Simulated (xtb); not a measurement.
xtb input (GFN1-xTB):

```bash
xtb mol.xyz --gfn 1 --sp --chrg -1 --uhf 0
```
mol.xyz:
```
12

C     -2.26044247    -0.24252192    -0.05340764
C     -0.82067744     0.26253588    -0.14936143
C      0.25189949    -0.73028271     0.27140453
C      1.80661687    -0.21263278     0.18673843
O      1.88073195     0.95322808    -0.21320112
H     -2.41248798    -1.12662500    -0.68090014
H     -2.99188114     0.51702024    -0.36955268
H     -2.51031043    -0.53279875     0.97215867
H     -0.70816362     1.17081772     0.45296133
H     -0.61206232     0.58579998    -1.17528924
H      0.11025669    -1.05757532     1.31186212
H      0.21441439    -1.64505429    -0.33787460
```

End of the output:

```
         :::::::::::::::::::::::::::::::::::::::::::::::::::::
         ::                     SUMMARY                     ::
         :::::::::::::::::::::::::::::::::::::::::::::::::::::
         :: total energy             -17.055915179550 Eh    ::
         :: gradient norm              0.035292964454 Eh/a0 ::
         :: HOMO-LUMO gap              2.578017059746 eV    ::
         ::.................................................::
         :: SCC energy               -17.225940951324 Eh    ::
         :: -> electrostatic           0.174717814020 Eh    ::
         :: repulsion energy           0.173547917508 Eh    ::
         :: dispersion energy         -0.003522145734 Eh    ::
         :: halogen bond corr.         0.000000000000 Eh    ::
         :: add. restraining           0.000000000000 Eh    ::
         :: total charge              -1.000000000000 e     ::
         :::::::::::::::::::::::::::::::::::::::::::::::::::::

           -------------------------------------------------
          |                Property Printout                |
           -------------------------------------------------

    * Orbital Energies and Occupations

         #    Occupation            Energy/Eh            Energy/eV
      -------------------------------------------------------------
         1        2.0000           -0.4800265             -13.0622
       ...           ...                  ...                  ...
         3        2.0000           -0.4349192             -11.8348
         4        2.0000           -0.4007408             -10.9047
         5        2.0000           -0.3790402             -10.3142
         6        2.0000           -0.3675548             -10.0017
         7        2.0000           -0.3343560              -9.0983
         8        2.0000           -0.3231438              -8.7932
         9        2.0000           -0.3155878              -8.5876
        10        2.0000           -0.2840156              -7.7285
        11        2.0000           -0.2768362              -7.5331
        12        2.0000           -0.2737560              -7.4493
        13        2.0000           -0.2551315              -6.9425
        14        2.0000           -0.2054772              -5.5913
        15        2.0000           -0.0755964              -2.0571 (HOMO)
        16                          0.0191439               0.5209 (LUMO)
Note: The following floating-point exceptions are signalling: IEEE_DENORMAL
normal termination of xtb
        17                          0.0204185               0.5556
        18                          0.0705209               1.9190
        19                          0.0792084               2.1554
        20                          0.0988618               2.6902
        21                          0.1134625               3.0875
        22                          0.1333231               3.6279
        23                          0.1561652               4.2495
        24                          0.2368337               6.4446
        25                          0.3222763               8.7696
        26                          0.3324746               9.0471
       ...                                ...                  ...
        34                          0.8536795              23.2298
      -------------------------------------------------------------
                  HL-Gap            0.0947404 Eh            2.5780 eV
             Fermi-level           -0.0282262 Eh           -0.7681 eV

  Mulliken/CM5 charges         n(s)   n(p)   n(d)
     1C    -0.08882 -0.23774   1.009  3.080  0.000
     2C    -0.02045 -0.12997   1.015  3.006  0.000
     3C    -0.10860 -0.20838   1.048  3.060  0.000
     4C    -0.03617 -0.00903   1.429  2.607  0.000
     5O    -0.62425 -0.66772   1.765  4.859  0.000
     6H    -0.00538  0.04570   1.005  0.000  0.000
     7H    -0.01570  0.03403   1.016  0.000  0.000
     8H    -0.00525  0.04583   1.005  0.000  0.000
     9H     0.00336  0.06037   0.997  0.000  0.000
    10H     0.00272  0.05963   0.997  0.000  0.000
    11H    -0.05049  0.00389   1.050  0.000  0.000
    12H    -0.05097  0.00340   1.051  0.000  0.000

Wiberg/Mayer (AO) data.
largest (>0.10) Wiberg bond orders for each atom

 ---------------------------------------------------------------------------
     #   Z sym  total        # sym  WBO       # sym  WBO       # sym  WBO
 ---------------------------------------------------------------------------
     1   6 C    3.989 --     2 C    1.004     6 H    0.989     8 H    0.989
                             7 H    0.988
     2   6 C    3.983 --     1 C    1.004     3 C    0.998    10 H    0.978
                             9 H    0.978
     3   6 C    3.912 --     2 C    0.998    12 H    0.972    11 H    0.972
                             4 C    0.874
     4   6 C    2.786 --     5 O    1.786     3 C    0.874
     5   8 O    1.919 --     4 C    1.786
     6   1 H    1.018 --     1 C    0.989
     7   1 H    1.012 --     1 C    0.988
     8   1 H    1.018 --     1 C    0.989
     9   1 H    1.023 --     2 C    0.978
    10   1 H    1.022 --     2 C    0.978
    11   1 H    1.045 --     3 C    0.972
    12   1 H    1.045 --     3 C    0.972
 ---------------------------------------------------------------------------

Topologies differ in total number of bonds
Writing topology from bond orders to xtbtopo.mol

 dipole moment from electron density (au)
     X       Y       Z
  -2.8093  -0.5447   0.0140  total (Debye):    7.274

           -------------------------------------------------
          | TOTAL ENERGY              -17.055915179550 Eh   |
          | GRADIENT NORM               0.035292964454 Eh/α |
          | HOMO-LUMO GAP               2.578017059746 eV   |
           -------------------------------------------------

------------------------------------------------------------------------
------------------------------------------------------------------------
 total:
 SCF:
```

It need not be the lowest isomer of its formula. Whether it binds its extra electron was not tested at this geometry.
